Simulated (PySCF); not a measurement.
C₆H₁₁N.
Z-matrix (Å and degrees, PBE0-D3(BJ)/def2-SVP geometry), rows numbered from 1:
```
C 
C   1  1.3480
N   2  1.3626  1  127.00
C   3  1.4433  2  122.69  1     0.84
C   4  1.5269  3  103.60  2   171.64
C   5  1.5274  4  103.16  3    28.52
C   3  1.4470  2  124.18  1  -179.15
H   1  1.0899  2  119.67  3   179.99
H   1  1.0917  2  122.58  3     0.25
H   2  1.0961  1  119.46  3  -179.86
H   4  1.1053  3  111.16  2    50.47
H   4  1.1092  3  110.97  2   -68.00
H   5  1.1023  4  109.86  3   -88.60
H   5  1.0993  4  112.88  3   151.45
H   6  1.1024  5  110.05  4    79.11
H   6  1.0995  5  113.54  4  -160.04
H   7  1.1031  3  111.42  2    43.80
H   7  1.1096  3  111.95  2   -76.17
```

Level: PBE0/pcSseg-1 and CAM-B3LYP/def2-SVPD in PySCF, non-relativistic, on one gas-phase PBE0-D3(BJ)/def2-SVP geometry that isn't relaxed in the solvent. The solvent is an IEF-PCM continuum (cavity from Bondi-type radii × 1.2). Specific hydrogen bonds and non-electrostatic terms are outside this model.

Gas phase at PBE0/pcSseg-1: HOMO -5.29 eV, LUMO 1.15 eV, dipole 2.19 D.

Task: What does the continuum do to the energy, the frontier levels and the dipole at PBE0/pcSseg-1 in dichloromethane and acetone?

Result: 
```tsv
solvent	ε	E(solvent) − E(gas) (kcal/mol)	polarisation term (kcal/mol)	distortion of the solute (kcal/mol)	HOMO (eV)	LUMO (eV)	dipole (D)
dichloromethane	8.93	-2.89	-3.28	0.39	-5.41	1.06	2.86
acetone	20.49	-3.23	-3.72	0.49	-5.43	1.04	2.93
```

The first energy column is the sum of the next two and covers electrostatics alone. From dichloromethane to acetone the lowering changes by a factor 1.12, Onsager's factor (ε − 1)/(2ε + 1) by 1.10 and ε itself by 2.3.

Task: Which radius a makes the point-dipole formula ΔE = −[(ε − 1)/(2ε + 1)]·μ²/a³ give the value in acetone, with the gas-phase dipole?

Result: μ = 0.863 au and |ΔE| = 0.00515 Eh give a = 2.15 Å; the farthest nucleus lies 3.81 Å from the centroid of the nuclei, so such a sphere wouldn't even hold the nuclei. The formula assumes a rigid point dipole at the centre of a sphere.

Task: Which ESP-fitted charges (PBE0/pcSseg-1) respond most in acetone (means over atoms taken as equivalent)?

Result: 
| atoms | environment | gas (e) | solvent (e) | change |
| --- | --- | --- | --- | --- |
| C1 | terminal =CH2 carbon | -0.647 | -0.732 | -0.085 |
| N3 | enamine nitrogen | +0.081 | +0.065 | -0.016 |
| H10 | vinylic hydrogen | +0.192 | +0.207 | +0.015 |
| H9 | vinylic hydrogen | +0.203 | +0.218 | +0.015 |
| C2 | vinylic carbon bearing nitrogen | -0.194 | -0.180 | +0.014 |
| H8 | vinylic hydrogen | +0.225 | +0.239 | +0.014 |
| H11/H12/H17/H18 | methylene hydrogen | +0.057 | +0.063 | +0.006 |
| H13/H14/H15/H16 | methylene hydrogen | +0.053 | +0.058 | +0.005 |
| C5/C6 | ring CH2 carbon | -0.092 | -0.094 | -0.002 |
| C4/C7 | sp3 carbon bound to nitrogen | -0.058 | -0.056 | +0.002 |

Task: Which Mayer bond orders change most in acetone?

Result: 
```json
{"bond": "C1–C2", "length (Å)": "1.348", "gas": "1.838", "solvent": "1.808", "change": "-0.030"}
{"bond": "C2–N3", "length (Å)": "1.363", "gas": "1.100", "solvent": "1.126", "change": "+0.026"}
{"bond": "C7–N3", "length (Å)": "1.447", "gas": "0.922", "solvent": "0.909", "change": "-0.013"}
{"bond": "N3–C4", "length (Å)": "1.443", "gas": "0.921", "solvent": "0.913", "change": "-0.008"}
{"bond": "C5–H14", "length (Å)": "1.099", "gas": "0.957", "solvent": "0.954", "change": "-0.003"}
{"bond": "C5–H13", "length (Å)": "1.102", "gas": "0.948", "solvent": "0.946", "change": "-0.002"}
{"bond": "C6–H16", "length (Å)": "1.100", "gas": "0.956", "solvent": "0.954", "change": "-0.002"}
{"bond": "C7–H18", "length (Å)": "1.110", "gas": "0.943", "solvent": "0.945", "change": "+0.002"}
```

Task: How do the nuclear quadrupole coupling constants eQVzz/h respond in acetone?

Result: 
```tsv
nucleus	Q (barn)	gas (MHz)	solvent (MHz)	η gas	η solvent
14N at N3	0.02044	-5.86	-5.61	0.10	0.08
```

Gas phase at CAM-B3LYP/def2-SVPD: HOMO -6.61 eV, LUMO 1.27 eV, dipole 2.19 D.

Task: What does the continuum do to the energy, the frontier levels and the dipole at CAM-B3LYP/def2-SVPD in dichloromethane and acetone?

Result: 
```
        solvent      ε  E(solvent) − E(gas) (kcal/mol)  polarisation term (kcal/mol)  distortion of the solute (kcal/mol)  HOMO (eV)  LUMO (eV)  dipole (D)
dichloromethane   8.93                           -2.63                         -3.02                                 0.39      -6.69       1.46        2.88
        acetone  20.49                           -2.94                         -3.43                                 0.49      -6.70       1.46        2.96
```

The atom shares or the degeneracy of the LUMO differ from the gas phase in acetone, so that column needn't follow one orbital.

Task: How does the static polarisability (CAM-B3LYP/def2-SVPD, frozen core, with the continuum's full static response) change?

Result: 
| medium | isotropic (au) | principal values (au) | ⟨r²⟩ of the electrons (bohr²) |
| --- | --- | --- | --- |
| gas | 82.2 | 63.5, 78.0, 104.9 | 836.1 |
| dichloromethane | 107.9 | 85.8, 101.7, 136.1 | 836.3 |
| acetone | 111.5 | 89.8, 104.9, 139.9 | 836.3 |

The isotropic value in acetone is 1.36 times the gas-phase one; no cavity-field correction is applied. ⟨r²⟩ is taken about the centre of nuclear charge.

Wall time of the runs with 18 atoms in the input: PBE0/pcSseg-1 NMR shielding (3 runs), 18 to 36 s each; TDDFT CAM-B3LYP/def2-SVPD (3 runs), 52 to 75 s each. They ran on one thread (processor not recorded). The times give a sense of scale, and aren't a controlled comparison.
